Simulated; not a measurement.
Results of a calculation; reference values are marked as such.
Species: the sulfur ion S+. Configuration: [Ne] 3s2 3p3. Level of theory: scalar-relativistic Kohn-Sham, LDA (Slater exchange, Perdew-Wang correlation), spin-polarised, spherical densities, point nucleus; open shells are filled with parallel spins first (a radial shooting solver on a logarithmic mesh with Libxc functionals).

Normalised radial functions P(r) = r R(r), r in bohr:

```
   r/bohr * 2s up, o 2p up, + 3p down (the largest magnitude, 1.49, reaches the edge; | marks zero, & curves that meet)
 0.007364                             &   *
 0.009362                             &    *
   0.0119                             &     *
  0.01525                             &      *
  0.01939                             +o       *
  0.02484                             +o        *
  0.03158                             |+o         *
  0.04047                             |+ o        *
  0.05145                             |+  o        *
  0.06593                             | +   o     *
  0.08382                             |  +     o*
   0.1066                             |  + *      o
   0.1365                            *|   +           o
   0.1736                    *        |    +              o
   0.2224            *                |     +                 o
   0.2828      *                      |     +                   o
   0.3624  *                          |    +                    o
   0.4606   *                         |  +                    o
   0.5903        *                    +                  o
   0.7504               *        +    |            o
    0.954                    +*       |       o
    1.222                +         *  |  o
    1.554               +            *|o
    1.991                +            &
    2.532                   +         &
    3.244                       +     &
    4.124                          +  &
    5.285                            +&
    6.719                             &
```

2s up: eigenvalue -222.41 eV, 1 radial node at r = 0.132 bohr, <r> = 0.481 bohr, 90 % of the charge inside 0.755 bohr. 2p up: eigenvalue -168.22 eV, 0 radial nodes, <r> = 0.443 bohr, 90 % of the charge inside 0.740 bohr. 3p down (empty): eigenvalue -15.055 eV, 1 radial node at r = 0.576 bohr, <r> = 1.94 bohr, 90 % of the charge inside 3.04 bohr.

Run time: the calculation behind this took 0.11 s of wall time on one thread (processor not recorded).
